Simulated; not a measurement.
Input (wB97X-V/def2-TZVPD):

Input:
```yaml
crystal:
  periodic: [false, false, false]
  atoms:
    - {symbol: Cu, position_ang: [-0.00049094, -0.00171046, -0.00106269]}
    - {symbol: O, position_ang: [1.36943429, 0.17075012, -1.08278617]}
    - {symbol: H, position_ang: [1.94534868, 0.92954787, -0.93379313]}
    - {symbol: O, position_ang: [-1.41201383, -0.31909867, 0.99061837]}
    - {symbol: H, position_ang: [-1.59047506, 0.30684382, 1.70195367]}
basis:
  gaussian:
    orbitals: def2-TZVPD
hamiltonian:
  xc: {name: wB97X-V}
total_charge: -1
```

Output:

```
Functional definition: wB97X-V
integrals: 0.09 GiB planned
1008 factors; their error is unknown
integrals: 0.12 GiB planned
251 factors; integrals over basis functions are off by at most 3.8e-5 eV
mean field: 0.75 GiB planned
mean field evaluation 1: about -48758.2501 eV, gradient 9.0e1 eV
mean field evaluation 2: about -48740.8301 eV, gradient 1.8e2 eV
mean field evaluation 4: about -48765.6899 eV, gradient 6.1e0 eV
mean field evaluation 8: about -48765.7527 eV, gradient 1.7e-1 eV
mean field evaluation 16: about -48765.8304 eV, gradient 2.6e-4 eV
mean field -48765.83036568 eV, -1792.1112112716 hartree, gradient 5.6e-5 eV, S^2 0.000000; 0 other end points of the search recorded, 0 dependent functions left out
reference -48765.83036354 eV, -1792.1112111931 hartree; 24, 24 occupied and 122, 122 virtual orbitals, 1008 factors
Total energy: -48765.83036354 eV, -1792.1112111931 hartree
```

This state (charge -1, singlet) is run at the relaxed geometry of the species with charge 0 and multiplicity 2.
